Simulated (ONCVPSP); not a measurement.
## plutonium (Pu): ONCV pseudisation with Wu-Cohen, scalar-relativistic reference atom.

ONCVPSP 4.0.1 input, shortened (lines: element, Z, core and valence counts, functional; n l f; lmax; l rc ep ncon nbas qcut; lloc lpopt rc5 dvloc0; l nproj debl; icmod fcfact rcfact), Wu-Cohen, scalar-relativistic:

```
  Pu 94.00   13    5  -118130      upf
    1    0    2.00
    2    0    2.00
    2    1    6.00
    3    0    2.00
    3    1    6.00
    3    2   10.00
    4    0    2.00
    4    1    6.00
    4    2   10.00
    4    3   14.00
    5    0    2.00
    5    1    6.00
    5    2   10.00
    5    3    5.50
    6    0    2.00
    6    1    6.00
    6    2    0.50
    7    0    2.00
    3
    0    2.65    0.00    4    9    5.70
    1    2.20    0.00    4    7    6.50
    2    3.65    0.00    5   10    4.70
    3    1.40    0.00    4    8   13.50
    4    5    1.30    0.00
    0    2    1.40
    1    2    3.10
    2    2    1.90
    3    2    1.50
    2    0.45    0.60
```

* Cutoffs needed: 60 Ha and 70 Ha (the cutoffs (Ha) at which the residual kinetic energy of the hardest occupied pseudo-wave falls to 1 and 0.1 mHa per electron)
* Ghost test: ghosts flagged at negative energy: s at -99.4 eV; GHOST(+) flagged for p at 67.0 eV, d at 96.2 eV; a true bound ghost makes a file unfit for plane-wave use
* Largest excitation error: -34 meV (all-electron minus pseudo) for 5f6 6s2 6p6 6d0 7s0, out of 4 test configurations
* rms error of d²Exc/dni dnj: 4.81 mHa without and 1.10 mHa with the model core

Timing: the ONCVPSP run behind this needed 7.2 s on one thread (processor not recorded).
